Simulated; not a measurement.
Coulomb parameter of the 5f shell of the neptunium ion Np3+ in the model configuration [Rn] 5f3 7s1, as a second difference U = [E(n + 0.5) + E(n - 0.5) - 2 E(n)] / (0.5)^2 with all orbitals relaxed. "Bare": the charge of the atom changes with n. "Screened": the 7s shell takes up the change at fixed total charge, which measures U(5f,5f) + U(7s,7s) - 2 U(5f,7s). Method: scalar-relativistic Kohn-Sham, PBE, spin-unpolarised, spherical densities, finite nucleus; Fermi nuclear charge, rms radius 5.7436 fm; computed with a radial shooting solver on a logarithmic mesh with Libxc functionals.

| case | configuration | E - E(n) (eV) |
|---|---|---|
| start | [Rn] 5f3 7s1 | 0.000 |
| bare +0.5 | [Rn] 5f3.5 7s1 | -14.590 |
| bare -0.5 | [Rn] 5f2.5 7s1 | 18.178 |
| screened +0.5 | [Rn] 5f3.5 7s0.5 | -3.836 |
| screened -0.5 | [Rn] 5f2.5 7s1.5 | 4.832 |

U(bare) = 14.352 eV, U(screened by 7s) = 3.986 eV, against the Slater integral F0(5f,5f) = 19.238 eV with frozen orbitals.

Run times: 5 timed runs behind this needed 0.26 to 0.31 s of wall time each (median 0.27 s), on one thread (processor not recorded).
